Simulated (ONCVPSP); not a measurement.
PBE ONCV dataset for Es (Z = 99), scalar-relativistic all-electron reference.

* Element: einsteinium
* Generator: ONCVPSP 4.0.1
* Type: optimised norm-conserving Vanderbilt (ONCV)
* Functional: PBE
* Relativity: scalar-relativistic
* Frozen core: [Xe] 4f14 5d10
* Valence charge: 21
* Reference configuration: 5f11 6s2 6p6 7s2
* Partial waves: 6s+7s: rc 2.20 bohr, ncon 3, nbas 7, qcut 5.8 1/bohr, 2 projectors; 6p: rc 1.65 bohr, ncon 4, nbas 7, qcut 4.8 1/bohr, 2 projectors, debl 2.8 Ha; d scattering state at 0.09 Ha: rc 2.25 bohr, ncon 3, nbas 7, qcut 4.2 1/bohr, 3 projectors, debl 1 Ha; 5f: rc 1.40 bohr, ncon 5, nbas 9, qcut 13.6 1/bohr, 2 projectors, debl 0.7 Ha
* Local potential: polynomial inside 0.90 bohr (lpopt 5, dvloc0 0 Ha)
* Core correction: Teter function, fcfact 3, rcfact 1.8

In the d channel the program set the typed energies aside and used 0.050, 1.050, 2.050 Ha.

**Question.** Estimate the cutoffs (Ha) at which the residual kinetic energy of the hardest occupied pseudo-wave falls to 1 and 0.1 mHa per electron.

**Answer.** 68 Ha and 77 Ha.

**Question.** Does the potential have ghost states?

**Answer.** Ghosts flagged at negative energy: s at -439.8 eV, p at -159.8 eV; GHOST(+) flagged for d at 46.3 eV. A true bound ghost makes a file unfit for plane-wave use.

**Question.** Which valence shell sets the plane-wave cutoff?

**Answer.** 5f: 68 Ha for 1 mHa per electron, against 43 Ha for 6p.

**Question.** Tests: 5f11 6s2 6p6 7s1; 5f11 6s2 6p6 7s0; 5f10 6s2 6p6 7s0; 5f10 6s2 6p6 6d1 7s1. Which has the largest error in its energy relative to the reference configuration, and how large is it?

**Answer.** 5f10 6s2 6p6 7s0, with -55 meV (all-electron minus pseudo) on +45.49 eV.

The ONCVPSP run behind this took 8.6 s (wall time) on one thread (processor not recorded).
